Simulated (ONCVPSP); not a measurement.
**Logarithmic derivatives: hydrogen (H), ONCV**

H, optimised norm-conserving Vanderbilt (ONCV), made with ONCVPSP 4.0.1 (PBEsol, scalar-relativistic). Core none, reference 1s0.75 (charge +0.25). Waves: 1s: rc 1.05 bohr, ncon 4, nbas 7, qcut 5.8 1/bohr, local; p scattering state at 0.2 Ha: rc 1.05 bohr, ncon 4, nbas 8, qcut 7.1 1/bohr, 2 projectors, debl 3.3 Ha. Local part: the s channel. Core correction: none.

The phase is arctan(r·R′/R) of the radial function R(r), unwrapped; energies in Ha, scanned from -2 to 5 Ha. A pole is an energy at which the radial function vanishes at the test radius. The pseudo phase is shifted by a multiple of π to meet the all-electron one at the reference energy, and phase errors are pseudo minus all-electron; the curves can meet again beyond the range given. Levels narrower than the energy grid can be missing from the lists of poles.

```csv
channel,radius (bohr),reference energy (Ha),"poles, all-electron","poles, pseudo",unbroken range about the reference energy with phases within 0.05 rad,phase error 1 Ha above the reference energy (rad)
s,1.06,-0.34,2.08,2.17,below 4.0,+0.003
p,1.06,0.20,none,none,the whole range,-0.000
```

Phases in the s channel:

```tsv
E (Ha)	all-electron	pseudo
-1.98	0.477	0.483
-1.62	0.249	0.255
-1.26	-0.043	-0.039
-0.90	-0.370	-0.368
-0.54	-0.674	-0.674
-0.18	-0.918	-0.917
0.18	-1.100	-1.099
0.54	-1.236	-1.234
0.90	-1.340	-1.336
1.26	-1.424	-1.418
1.62	-1.494	-1.485
1.98	-1.554	-1.543
2.34	-1.610	-1.595
2.70	-1.663	-1.644
3.06	-1.717	-1.692
3.42	-1.773	-1.741
3.78	-1.835	-1.793
4.14	-1.908	-1.851
4.50	-1.998	-1.918
4.86	-2.113	-2.000
```

Cost: the ONCVPSP run behind this needed 1.7 s of wall time on one thread (processor not recorded).
